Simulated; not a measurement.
Reactions of C$_{2}$H$_{7}$B$_{2}$F, SMILES `BCB(C)F`.

Computed with an electronic-structure code on PBE0-D4/def2-TZVP structures; ΔE is electronic, products minus reactants. CCSD(T)/CBS is the MP2 limit (def2-TZVPP, def2-QZVPP) plus CCSD(T) − MP2 in def2-TZVPP, frozen cores. This one scheme is used for every species. DFT in def2-TZVPP. def2 core potentials past Kr. For Sc, Sn outer-core shells are correlated without core-valence functions, which leaves a few kJ/mol of doubt a bond. Scalar relativity is left out up to krypton. Each species was taken in one conformer, which may not be the lowest. Close contacts that the SMILES don't draw, and that count in the energies: H···Sc 2.60 Å in `C[N](C)[Sc]1234([N](C)C)[C@@H]5[C@H]1[C@H]2[C@@]3(C)[C@@H]54`; O···B 1.68 Å in `BCO`.

| reaction | CCSD(T)/CBS(def2) (kcal/mol) |
| --- | --- |
| `BCB(C)F` + BH₃ → `BCB(B)F` + CH₄ | ? |
| `BCB(C)F` + `COCCO` → `BCB(O)F` + `CCCOC` | -39.9 |
| `BCB(C)F` + `[OH][SnH2][OH]` → `C[O][SnH2][OH]` + `BCBF` | 28.6 |
| `BCB(C)F` + H₂ → `BCBF` + CH₄ | ? |
| `BCB(C)F` + `CO[SiH2]N` → `CCO[SiH2]N` + `BCBF` | 9.8 |
| `BCB(C)F` + `C[N](C)[Sc]1234([N](C)C)[C@H]5[C@@H]1[C@@H]2[C@@H]3[C@H]54` → `BCBF` + `C[N](C)[Sc]1234([N](C)C)[C@@H]5[C@H]1[C@H]2[C@@]3(C)[C@@H]54` | 10.5 |
| `BCB(C)F` + `NCS` → `BNCS` + `CB(C)F` | -34.1 |
| `BCB(C)F` + acetic acid → `CB(F)OC(C)=O` + `BC` | ? |
| `BCB(C)F` + H₂O → `BCO` + `CBF` | 30.6 |
| `BCB(C)F` + HCl → `CB(F)CCl` + BH₃ | 23.1 |

Question: Fill in the missing values. (Estimate.)

Answer: Computed: `BCB(C)F` + BH₃ → `BCB(B)F` + CH₄: +6.2 kcal/mol; `BCB(C)F` + H₂ → `BCBF` + CH₄: -3.2 kcal/mol; `BCB(C)F` + acetic acid → `CB(F)OC(C)=O` + `BC`: -21.3 kcal/mol.

Largest T1 diagnostic: 0.015, for `CC(=O)O`.

Wall times of runs on species here (2 to 32 atoms): PBE0-D4/def2-TZVPP single point (26 runs), 0.05 to 21 s each on 2 to 11 threads, plus one NVIDIA H100 GPU for 3 of the runs; PBE0-D4/def2-TZVP vibrational analysis (17 runs), 0.15 s to 3.6 min each on 2 to 4 threads. They ran on various AMD EPYC, Arm Neoverse and Intel Xeon processors (where recorded). Some hosts and some GPUs were shared with other jobs. The program was a development build.
